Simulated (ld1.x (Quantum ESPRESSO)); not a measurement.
# An all-electron radial function and its pseudo partner (einsteinium)

Columns: radius, all-electron u(r) and pseudo u(r) of the 6p shell (level -24.52 eV) of einsteinium in the configuration [Xe] 4f14 5d10 5f11 6s2 6p6 6d0.5 7s1.5 7p0; PBE, scalar-relativistic, TM semilocal scheme, ld1.x (Quantum ESPRESSO) 7.5.

| r (bohr) | all-electron | pseudo |
| --- | --- | --- |
| 0.155 | 0.0142 | 0.0200 |
| 0.310 | 0.1629 | 0.0790 |
| 0.465 | -0.4129 | 0.1738 |
| 0.620 | -0.3931 | 0.2985 |
| 0.775 | 0.0029 | 0.4439 |
| 0.930 | 0.4183 | 0.5958 |
| 1.085 | 0.7113 | 0.7348 |
| 1.240 | 0.8686 | 0.8391 |
| 1.395 | 0.9203 | 0.8918 |
| 1.550 | 0.9017 | 0.8882 |
| 1.705 | 0.8417 | 0.8383 |
| 1.860 | 0.7608 | 0.7605 |
| 2.015 | 0.6724 | 0.6724 |
| 2.170 | 0.5847 | 0.5847 |
| 2.325 | 0.5025 | 0.5025 |
| 2.480 | 0.4280 | 0.4280 |
| 2.635 | 0.3620 | 0.3620 |
| 2.790 | 0.3045 | 0.3045 |
| 2.945 | 0.2551 | 0.2551 |
| 3.100 | 0.2130 | 0.2130 |
| 3.255 | 0.1774 | 0.1774 |
| 3.410 | 0.1474 | 0.1474 |
| 3.565 | 0.1222 | 0.1222 |
| 3.720 | 0.1012 | 0.1012 |
| 3.875 | 0.0837 | 0.0837 |
| 4.030 | 0.0691 | 0.0691 |

(1) How many radial nodes do the two functions have?

(2) At about which radius was the pseudo-wave matched?

(3) Is the pseudo-wave norm-conserving?

Answers

(1) The all-electron 6p function has n − l − 1 = 4 (the table is too coarse to show those close to the nucleus); the pseudo-wave has 0, since the states of the same l below it are removed with the core.

(2) 2.05 bohr. The columns agree to 0.0005 from 1.86 bohr on; several derivatives are matched, so the curves merge somewhat inside the radius.

(3) Yes: the TM semilocal scheme keeps the norm inside the radius equal to the all-electron one, which fixes the energy derivative of the logarithmic derivative at the level.

The run behind this took 3.8 s (wall time) on one thread (processor not recorded).
